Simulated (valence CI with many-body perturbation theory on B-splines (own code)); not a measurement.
# Energy levels of Ra XVI

Level of theory: configuration interaction combined with many-body perturbation theory (CI+MBPT): five valence electrons over a frozen Dirac-Fock core [Xe] 4f14, a basis of 7 s, 7 p, 8 d, 6 f, 4 g, 1 h functions for each j, with the one-electron correlation potential Σ1 (screened to all orders), the two-electron term Σ2, the three-electron term Σ3, Breit, model QED; selected single and double excitations, second order for the rest, scaled by the run's own slope (own B-spline code, finite nucleus).

No measured levels were compared; by estimate terms of the open shell hold to 2 to 4 % of their energy, and close levels can change places. Among the levels kept, up to 830 cm⁻¹ of a level comes from second order outside the variational space, and about a tenth of that is noise between levels of different J, which matters for small intervals. Excitations out of the core, of the other parity, are not computed and may begin above about 64.8 eV (a cautious bound); beyond it only levels of the ground parity were kept, without lifetimes.

Levels 46 to 90 of 100, with energies above the lowest level, (5d3/2^4 5d5/2) J=5/2. "Leading %" is the weight of the configuration and term that name the level; weights of strongly mixed levels are sums over their largest components and can fall short. In the jj column 3d3/2^4 stands for four electrons in 3d with j = 3/2.

```
No.  Configuration  Term     J  E (cm⁻¹)  Leading %  Second component      g                 Leading jj
 46         5d4 6s    4G   5/2    651250         25    24 % 5d4 6s 4D  0.991    5d3/2^3 5d5/2 6s (88 %)
 47         5d4 6s    6D   1/2    676560         37    24 % 5d4 6s 4P  2.226  5d3/2^2 5d5/2^2 6s (90 %)
 48         5d4 6s    6D   9/2    677210         39    31 % 5d4 6s 4H  1.242  5d3/2^2 5d5/2^2 6s (88 %)
 49         5d4 6s    6D   5/2    678670         29    20 % 5d4 6s 2D  1.321  5d3/2^2 5d5/2^2 6s (73 %)
 50         5d4 6s    6D   7/2    680210         36    23 % 5d4 6s 4G  1.229  5d3/2^2 5d5/2^2 6s (74 %)
 51         5d4 6s    4F   3/2    684490         31    28 % 5d4 6s 4D  0.969  5d3/2^2 5d5/2^2 6s (88 %)
 52         5d4 6s    4D   7/2    687760         35    34 % 5d4 6s 4H  1.070  5d3/2^2 5d5/2^2 6s (97 %)
 53         5d4 6s    4H  11/2    688040         62    30 % 5d4 6s 4G  1.166  5d3/2^2 5d5/2^2 6s (98 %)
 54         5d4 6s    4D   5/2    688800         49    37 % 5d4 6s 4G  1.037  5d3/2^2 5d5/2^2 6s (94 %)
 55         5d4 6s    4P   3/2    694000         46    40 % 5d4 6s 4D  1.463  5d3/2^2 5d5/2^2 6s (91 %)
 56         5d4 6s    4H  13/2    694370         56    43 % 5d4 6s 2I  1.163  5d3/2^2 5d5/2^2 6s (96 %)
 57         5d4 6s    2H   9/2    695730         40    24 % 5d4 6s 4H  1.015  5d3/2^2 5d5/2^2 6s (96 %)
 58         5d4 6s    4D   1/2    698690         59    29 % 5d4 6s 2P  0.484  5d3/2^2 5d5/2^2 6s (95 %)
 59         5d4 6s    4F   5/2    700590         40    28 % 5d4 6s 4D  1.206  5d3/2^2 5d5/2^2 6s (92 %)
 60         5d4 6s    4D   7/2    701660         31    24 % 5d4 6s 4F  1.222  5d3/2^2 5d5/2^2 6s (92 %)
 61         5d4 6s    2I  11/2    701820         50    42 % 5d4 6s 2H  1.015  5d3/2^2 5d5/2^2 6s (99 %)
 62         5d4 6s    2G   9/2    702940         48    39 % 5d4 6s 4G  1.133  5d3/2^2 5d5/2^2 6s (94 %)
 63         5d4 6s    2G   7/2    706130         67    18 % 5d4 6s 4G  0.956  5d3/2^2 5d5/2^2 6s (95 %)
 64         5d4 6s    2P   3/2    708420         29    26 % 5d4 6s 2D  0.943  5d3/2^2 5d5/2^2 6s (88 %)
 65         5d4 6s    2F   5/2    709400         43    24 % 5d4 6s 2D  1.064  5d3/2^2 5d5/2^2 6s (92 %)
 66         5d4 6s    4F   9/2    722330         60    17 % 5d4 6s 6D  1.303  5d3/2^2 5d5/2^2 6s (70 %)
 67         5d4 6s    4P   5/2    723320         36    21 % 5d4 6s 4F  1.252  5d3/2^2 5d5/2^2 6s (88 %)
 68         5d4 6s    4F   3/2    723700         49    27 % 5d4 6s 2D  0.732  5d3/2^2 5d5/2^2 6s (91 %)
 69         5d4 6s    2F   7/2    731940         25    24 % 5d4 6s 4F  1.192  5d3/2^2 5d5/2^2 6s (62 %)
 70         5d4 6s    2G   9/2    740340         33    28 % 5d4 6s 4F  1.205    5d3/2 5d5/2^3 6s (64 %)
 71         5d4 6s    2F   7/2    740540         27    26 % 5d4 6s 4F  1.221    5d3/2 5d5/2^3 6s (71 %)
 72         5d4 6s    4P   5/2    742430         39    28 % 5d4 6s 2D  1.350  5d3/2^2 5d5/2^2 6s (77 %)
 73         5d4 6s    4G  11/2    745760         62    30 % 5d4 6s 4H  1.208    5d3/2 5d5/2^3 6s (98 %)
 74         5d4 6s    2F   5/2    746130         28    21 % 5d4 6s 4D  1.035    5d3/2 5d5/2^3 6s (94 %)
 75         5d4 6s    4D   3/2    746750         31    29 % 5d4 6s 2P  1.241  5d3/2^2 5d5/2^2 6s (59 %)
 76         5d4 6s    2G   7/2    746970         35    24 % 5d4 6s 4D  1.038    5d3/2 5d5/2^3 6s (80 %)
 77         5d4 6s    4D   1/2    748830         63    16 % 5d4 6s 2P  0.666    5d3/2 5d5/2^3 6s (95 %)
 78         5d4 6s    2I  13/2    750070         56    43 % 5d4 6s 4H  1.142    5d3/2 5d5/2^3 6s (96 %)
 79         5d4 6s    2D   3/2    750780         46    24 % 5d4 6s 4P  1.145    5d3/2 5d5/2^3 6s (62 %)
 80         5d4 6s    2G   9/2    756210         56    16 % 5d4 6s 2H  1.077    5d3/2 5d5/2^3 6s (96 %)
 81         5d4 6s    2H  11/2    757110         50    42 % 5d4 6s 2I  1.027    5d3/2 5d5/2^3 6s (98 %)
 82         5d4 6s    4P   1/2    758280         43    35 % 5d4 6s 2S  2.004    5d3/2 5d5/2^3 6s (58 %)
 83         5d4 6s    4P   5/2    762020         35    30 % 5d4 6s 4F  1.224    5d3/2 5d5/2^3 6s (80 %)
 84         5d4 6s    2F   7/2    764340         37    29 % 5d4 6s 4D  1.200    5d3/2 5d5/2^3 6s (95 %)
 85         5d4 6s    4F   3/2    764570         45    35 % 5d4 6s 2P  0.846    5d3/2 5d5/2^3 6s (92 %)
 86         5d4 6s    2F   5/2    768500         42    34 % 5d4 6s 2D  1.000    5d3/2 5d5/2^3 6s (94 %)
 87         5d4 6s    2S   1/2    782190         59    31 % 5d4 6s 4P  2.134    5d3/2 5d5/2^3 6s (46 %)
 88         5d4 6s    4P   3/2    783320         69    16 % 5d4 6s 2P  1.563    5d3/2 5d5/2^3 6s (93 %)
 89         5d4 6s    4F   7/2    783830         49    40 % 5d4 6s 2F  1.171    5d3/2 5d5/2^3 6s (97 %)
 90         5d4 6s    2F   5/2    787770         63    28 % 5d4 6s 4F  0.945    5d3/2 5d5/2^3 6s (95 %)
```

Where two levels of one J and parity lie close, their mixing, g and order are uncertain.

Time and hardware: the calculation behind this took 26 min of wall time on one thread of Intel Xeon at 2.3 GHz. The host was shared, so the time is rough.
